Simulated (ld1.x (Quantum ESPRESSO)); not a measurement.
Varying the TM semilocal potential for fermium

Base potential:

ld1.x (Quantum ESPRESSO) 7.5 input, shortened:

```
&input
   title='Fm', zed=100., rel=1, dft='WC', iswitch=3,
   config='[Rn] 5f12 6d0 7s1.5 7p0'
 /
 &inputp
   pseudotype=1, tm=.true., lloc=3,
   nlcc=.false.
 /
4
6S  1  0   2.00   0.00  2.05  2.05  0.0
6P  2  1   6.00   0.00  2.45  2.45  0.0
6D  3  2   0.00   0.00  0.90  0.90  0.0
5F  4  3  12.00   0.00  1.10  1.10  0.0
 &test
   configts(1)='5f12 6s2 6p6 6d0 7s1.5 7p0'
 /
```

Occupied shells without a wave of their own: 7s. They enter only through the test configuration that unscreens the potential.

All-electron outer shells of the reference configuration (Wu–Cohen, scalar-relativistic, ld1.x):

```json
{"shell": "5p", "level (eV)": "-285.37", "outermost node (bohr)": "0.36", "outermost maximum (bohr)": "0.61"}
{"shell": "5d", "level (eV)": "-139.74", "outermost node (bohr)": "0.37", "outermost maximum (bohr)": "0.68"}
{"shell": "6s", "level (eV)": "-63.41", "outermost node (bohr)": "0.66", "outermost maximum (bohr)": "1.14"}
{"shell": "6p", "level (eV)": "-28.23", "outermost node (bohr)": "0.76", "outermost maximum (bohr)": "1.39"}
{"shell": "5f", "level (eV)": "-8.25", "outermost node (bohr)": "0.37", "outermost maximum (bohr)": "0.82"}
{"shell": "7s", "level (eV)": "-6.71", "outermost node (bohr)": "1.50", "outermost maximum (bohr)": "3.10"}
{"shell": "6d", "level (eV)": "-3.20", "outermost node (bohr)": "0.91", "outermost maximum (bohr)": "2.30"}
{"shell": "7p", "level (eV)": "-2.78", "outermost node (bohr)": "1.98", "outermost maximum (bohr)": "4.51"}
```

Cutoffs, loose and tight: the cutoffs (Ry, on a coarse ladder) from which the occupation-weighted sum of valence levels, in a spherical-Bessel basis at the reference potential, stays within 10 and 1 mRy of its value at 400 Ry. They do not see the model core or the augmentation charge, which bear on the density cutoff. Test errors are all-electron minus pseudo excitation energies from the reference, over the configurations 5f12 6s2 6p6 6d0 7s2 7p0; 5f12 6s2 6p6 6d0 7s1 7p0; 5f12 6s2 6p6 6d0 7s0 7p0; 5f11 6s2 6p6 6d1 7s2 7p0; 5f12 6s2 6p5 6d0 7s2 7p0; 5f12 6s2 6p6 6d0.5 7s1.5 7p0; 5f11 6s2 6p6 6d0 7s0 7p0. A dash means not determined; rows that change the core or the reference have their own tests. The largest error is taken over the tests solved by every variant that gives reliable tests at all: 5f11 6s2 6p6 6d0 7s0 7p0; 5f12 6s2 6p5 6d0 7s2 7p0; 5f12 6s2 6p6 6d0 7s0 7p0; 5f12 6s2 6p6 6d0 7s1 7p0; 5f12 6s2 6p6 6d0 7s2 7p0.

Cutoffs are not given where the Bessel-basis levels miss the radial ones by over 6 mRy, ghosts where they miss by over 20 mRy; a channel whose overlap is not positive is not tested.

For the base: The 6d radius (0.90 bohr) lies inside the outermost node of the all-electron wave (0.91 bohr), which a nodeless pseudo-wave cannot match soundly.

A semilocal file is local in each channel, so a ghost entry of none says nothing of the separable form that plane-wave codes build from it.

On the changes marked as counting shells twice: ld1.x takes every shell without a wave as core, so the model core holds the marked electrons as well and exchange and correlation see them twice. This cancels in the reference configuration, but the file is broken for other ones, and its errors say nothing about a proper core correction.

```csv
change,outcome,"cutoff, loose","cutoff, tight",bound ghosts,largest test error (meV)
base,"generated, misses its reference levels by 1.96 eV",–,–,not determined,-6550
core correction a·sin(br)/r model core inside 1.10 bohr (7s counted twice),"generated, misses its reference levels by 1.96 eV",–,–,not determined,-7014
wave 5f (bound): rc 1.10 bohr becomes 5f (bound): rc 1.40 bohr,"generated, misses its reference levels by 1.96 eV",–,–,not determined,-6555
wave 6s (bound): rc 2.05 bohr becomes 6s (bound): rc 2.86 bohr,failed: the pseudo-atom did not reach self-consistency,–,–,–,–
non-relativistic,failed: run_pseudo: Errors in PS-KS equation,–,–,–,–
wave 6p (bound): rc 2.45 bohr becomes 6p (bound): rc 2.90 bohr,"generated, misses its reference levels by 1.96 eV",–,–,not determined,-6512
```

Problem. What comes out with this change to the base: wave 6d (bound): rc 0.90 bohr becomes 6d (bound): rc 1.28 bohr?

Solution. outcome: generated, misses its reference levels by 1.96 eV; cutoff, loose: 200 Ry; cutoff, tight: 260 Ry; bound ghosts: none; largest test error (meV): -6550.

Problem. What comes out with this change to the base: reference 5f12 6s2 6p6 6d0 7s0.5 7p0?

Solution. outcome: generated, misses its reference levels by 2.52 eV; bound ghosts: not determined; largest test error (meV): +4163 over the solved tests; 2 of 7 tests not solved or not reliable.

Cost: 8 timed runs behind this (2 unconverged or failed) lasted 1.4 to 4 s of wall time each (median 2.7 s), on one thread (processor not recorded).
